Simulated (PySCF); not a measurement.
Magnetisability: [(Me)2Al]2O

Cartesian coordinates in Å; atom numbers follow the order of the lines, from 1:
```xyz
19

Al    0.5856   -1.4870    0.5672
C     0.2053   -1.9303    2.4756
C     1.5912   -2.6029   -0.7469
O    -0.0072   -0.0070    0.0047
Al   -0.5883    1.4764   -0.5591
C    -2.4399    1.9888   -0.0193
C     0.6471    2.5436   -1.7072
H     0.6134   -1.1757    3.1550
H     0.6269   -2.8935    2.7685
H    -0.8696   -1.9707    2.6758
H     0.9480   -2.9528   -1.5600
H     2.4011   -2.0388   -1.2195
H     2.0341   -3.4868   -0.2838
H    -2.5627    1.9968    1.0673
H    -2.7091    2.9810   -0.3858
H    -3.1866    1.2887   -0.4058
H     0.2063    3.4966   -2.0067
H     0.9152    2.0079   -2.6231
H     1.5892    2.7656   -1.1968
```

Method used: PySCF 2.14.0, GIAO PBE/def2-SVP magnetisability, rotational g tensor and spin-rotation constants, non-relativistic, gas phase. Geometry: GFN2-xTB.

How diamagnetic is it, and how anisotropic?

Isotropic -1618 × 10⁻³⁰ J/T², or -97.4 × 10⁻⁶ cm³/mol; principal values -1645, -1620, -1587 × 10⁻³⁰ J/T², anisotropy 50 × 10⁻³⁰ J/T² (root of half the summed squared differences of the principal values). The susceptibility is in cgs units.

Split it along the inertial axes a, b, c into diamagnetic and paramagnetic parts about the centre of mass, with the quadrupole moment.


| axis | χ (10⁻⁶ cm³/mol) | diamagnetic (10⁻⁶ cm³/mol) | paramagnetic (10⁻⁶ cm³/mol) | summed x² of all electrons (Å²) | quadrupole Θ (D Å) |
| --- | --- | --- | --- | --- | --- |
| a | -95.6 | -692.2 | 596.6 | 343.7 | -1.76 |
| b | -99.1 | -1603.7 | 1504.7 | 128.9 | -4.06 |
| c | -97.6 | -2005.1 | 1907.5 | 34.3 | +5.83 |

Anisotropies 2χaa − χbb − χcc = +5.5 and 2χbb − χaa − χcc = -5.0 × 10⁻⁶ cm³/mol. Θ is traceless in Buckingham's convention.

And the rotational g tensor?


| axis | rotational constant (GHz) | g | nuclear part | electronic part |
| --- | --- | --- | --- | --- |
| a | 2.3393 | -0.0066 | 0.6491 | -0.6557 |
| b | 0.8343 | -0.0005 | 0.5893 | -0.5897 |
| c | 0.6690 | -0.0027 | 0.5969 | -0.5996 |

Asymmetric top; isotopes 27Al, 12C, 1H, 16O; no vibrational averaging.

Time and hardware: the PySCF run behind this (19 atoms in its input) needed 37 s of wall time on one thread of Intel Xeon Platinum 8488C, with a peak memory of 0.61 GiB. The host was shared with other jobs.
